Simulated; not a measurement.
C6H12N2Pd⁻, that is trans-PdMe2(CNMe)2 with one electron more. Total charge -1; doublet. Geometry PBE-D4/def2-SVP, that of the neutral singlet; atoms count from 1.

```xyz
21

Pd   -0.010    0.013   -0.005
C    -1.781   -1.071    0.537
H    -1.480   -2.092    0.857
H    -2.486   -1.165   -0.313
H    -2.315   -0.585    1.378
C    -0.252   -0.501   -1.845
N    -0.397   -0.820   -2.976
C    -0.568   -1.202   -4.320
H    -0.997   -2.223   -4.384
H     0.404   -1.193   -4.856
H    -1.257   -0.501   -4.834
C     1.779    1.073   -0.536
H     2.641    0.381   -0.417
H     1.943    1.952    0.120
H     1.755    1.425   -1.586
C     0.233    0.526    1.837
N     0.384    0.838    2.969
C     0.564    1.208    4.315
H     1.644    1.305    4.552
H     0.121    0.448    4.992
H     0.073    2.182    4.515
```

In the def2 sets Pd takes a core potential; there is no spin–orbit coupling. The highest occupied level of the charge -1 doublet lies above zero (up to 1.87 eV). By energy differences it is unbound by 0.57 eV (vertical, to the charge 0 singlet, at PBE0-D4/def2-TZVPD) and held by the finite basis.

(1) Estimate the Mulliken populations from the PBE0/def2-TZVPD orbitals of the program.

(2) Where does the spin sit?

(3) And the Mayer bond orders between bonded heavy atoms (over 0.3)?

Results:

(1) 
```
atom  charge (e)  spin (α − β)  d electrons
 Pd1       -0.60          0.19         8.55
  C2       -1.03          0.00            –
  H3        0.24         -0.02            –
  H4        0.21          0.00            –
  H5        0.21          0.00            –
  C6       -0.06          0.38            –
  N7        0.35         -0.15            –
  C8       -0.92          0.28            –
  H9        0.31         -0.07            –
 H10        0.29         -0.05            –
 H11        0.18          0.04            –
 C12       -1.03          0.00            –
 H13        0.24         -0.02            –
 H14        0.21          0.00            –
 H15        0.21          0.00            –
 C16       -0.03          0.37            –
 N17        0.33         -0.14            –
 C18       -0.91          0.28            –
 H19        0.30         -0.06            –
 H20        0.30         -0.06            –
 H21        0.18          0.04            –
```
Mulliken values and Mayer orders depend strongly on the basis. With diffuse functions, as here, like atoms can get unlike values, and bond orders can come out too low or too high.

(2) Summed by element: Pd 0.19, C 1.31, H -0.21, N -0.28, of 1 unpaired in all. Largest on single atoms: C6 0.38, C16 0.37, C8 0.28.

(3) Pd1–C2 0.81 (2.15 Å); Pd1–C12 0.81 (2.15 Å); C6–N7 2.16 (1.18 Å); N7–C8 0.84 (1.41 Å); C16–N17 2.19 (1.18 Å); N17–C18 0.85 (1.41 Å). Values over 0.3 also appear between atoms too far apart for a bond (C6–C16 0.60 at 3.85 Å); they arise where an orbital or an unpaired electron spreads over both atoms.
